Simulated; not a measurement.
The gradient vanishes at this geometry of diphosphane.

```xyz
6

P     -1.1427     0.0000    -0.5270
P      1.1427     0.0001    -0.5270
H     -1.3017     1.0261     0.4570
H     -1.3016    -1.0263     0.4569
H      1.3017    -1.0261     0.4570
H      1.3016     1.0263     0.4569
```
Charge 0, spin multiplicity 1.

### Question
A frequency calculation with PBE/def2-TZVP, restricted as run follows. What does it show?

### Answer
First-order saddle, 274i cm⁻¹. Modes (cm⁻¹): 274i, 407, 637, 674, 734, 773, 1035, 1070, 2314, 2329, 2333, 2346. The lowest imaginary mode moves mainly H4, H6, H5, H3. Stepping along it and relaxing lowers the energy by 4.15 kcal/mol: the bonds are kept (that point against this one: P–P 2.24 against 2.29 Å; H–P–P–H torsions 14/79/173° against 0/92°), and the point group is then C2 (minimum).
